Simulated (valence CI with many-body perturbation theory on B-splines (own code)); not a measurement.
Valence orbitals of Lr98+

Level of theory: configuration interaction combined with many-body perturbation theory (CI+MBPT): three valence electrons over a frozen Dirac-Fock core [He], radial functions for each j: 11 s, 11 p, 10 d, 8 f, 5 g, 2 h, with the one-electron correlation potential Σ1 (screened to all orders), the two-electron term Σ2, the three-electron term Σ3, Breit, model QED; selected single and double excitations, second order for the rest, scaled by the run's own slope (own B-spline code, finite nucleus).

The last digits are not significant, and no measured levels were compared; by estimate large intervals hold to a few tenths of a per cent, small ones and those within an open d or f shell to about a per cent.

These are the spectroscopic orbitals of the CI (the correlating ones are not listed), shaped by the core and the other valence electrons. h is the expectation value of the core's Dirac-Fock operator, without the valence repulsion; Σ1 is computed up to l = 3 at one energy for each symmetry, that of its lowest orbital but kept below the first core excitation, so for empty shells it is not the orbital's own correlation shift; Breit and QED include the response of the core, and the two lowest orbitals of each symmetry also the frequency dependence of Breit exchange, which makes a step in that column.

```
Orbital  h (hartree)  Σ1 (cm⁻¹)  Breit (cm⁻¹)  QED (cm⁻¹)  ⟨r⟩ (bohr)
  2s1/2      -1611.3      -2316        426615      608910     0.04567
  3s1/2       -680.4       -638        114419      172680      0.1106
  4s1/2      -368.91       -254         43801       69323      0.2062
  5s1/2      -230.22       -126         21451       34278      0.3321
  6s1/2      -157.01      -70.8         12040       19337      0.4882
  7s1/2      -113.81      -43.7          7416       11947      0.6746
  2p1/2      -1599.2      -8268        883649      114296     0.03605
  3p1/2      -677.25      -2034        221867       24421      0.1015
  4p1/2      -367.68       -791         81950        9345      0.1974
  5p1/2      -229.62       -386         39789        4541      0.3236
  6p1/2      -156.67       -216         22235        2541      0.4801
  7p1/2       -113.6       -133         13663        1563      0.6668
  2p3/2      -1324.1      -2491        185436      111302     0.04704
  3p3/2      -595.18       -640         55749       29827      0.1176
  4p3/2      -333.65       -256         33933       12114      0.2190
  5p3/2      -212.48       -128         17171        6070      0.3507
  6p3/2      -146.89      -72.6          9846        3464      0.5129
  7p3/2      -107.51      -45.2          6161        2161      0.7050
  3d3/2       -594.3       -270          6821        1852     0.09806
  4d3/2      -333.28       -123          3828        1454      0.1996
  5d3/2      -212.29      -64.5          1732         877      0.3317
  6d3/2      -146.78      -37.8          1049         544      0.4940
  7d3/2      -107.44      -23.9           677         356      0.6864
  3d5/2      -575.41       -185          1960        9015      0.1030
  4d5/2      -325.22      -82.8          1118        4373      0.2057
  5d5/2      -208.16      -43.4           534        2355      0.3390
  6d5/2       -144.4      -25.4           326        1395      0.5027
  7d5/2      -105.94      -16.1           211         890      0.6965
  4f5/2      -325.17      -18.2          38.6        -897      0.1758
  5f5/2      -208.14      -10.6          32.3        -412      0.3092
  6f5/2      -144.38       -6.5          17.4        -222      0.4730
  7f5/2      -105.93       -4.3          12.3        -134      0.6670
  4f7/2      -321.41      -15.6          11.9         937      0.1791
  5f7/2       -206.2       -9.0          10.0         526      0.3130
  6f7/2      -143.26       -5.5           5.1         319      0.4774
  7f7/2      -105.22       -3.6           3.6         207      0.6719
  5g7/2      -206.19                      0.2        -312      0.2727
  6g7/2      -143.25                      0.2        -180      0.4371
  7g7/2      -105.22                      0.1        -113      0.6318
  5g9/2      -205.06                      0.0         249      0.2751
  6g9/2       -142.6                      0.1         147      0.4398
  7g9/2      -104.81                      0.0        93.4      0.6348
  6h9/2       -142.6                                           0.3893
 6h11/2      -142.16                                           0.3913
```

Among the shells of the start configuration 2s2 2p1, Σ1 is largest in size for 2p1/2, where it is 0.0024 % of h.

Lowest root of each symmetry, sizes in configuration state functions:

```
   J  Parity  Roots  Reference  Variational  Second order  Change by selected CI (cm⁻¹)  Change by second order (cm⁻¹)
 1/2    even     27         82        15069          7457                        -35692                              0
 3/2    even     32        120        25230         22415                        -19235                              0
 5/2    even     26        121        27724         34564                        -20715                             -1
 7/2    even     13         89        21814         29507                        -12417                             -4
 9/2    even      6         60        13082         20692                        -12487                             -3
11/2    even      1         26         3469          6592                         -9676                              0
13/2    even      1         10         4123          5594                        -12095                             -1
 1/2     odd     26         80        14795          7698                        -32251                              0
 3/2     odd     34        122        25149         22559                        -22873                              0
 5/2     odd     24        116        26449         32257                        -20023                             -1
 7/2     odd     15         92        22701         32742                        -15038                             -2
 9/2     odd      5         55        11087         17826                         -8458                             -6
11/2     odd      2         29         5603         11464                        -12135                             -2
```

Run time: the run behind this took 91 s of wall time on one thread of Arm Neoverse V1. The host was shared with other jobs, which can slow a run.
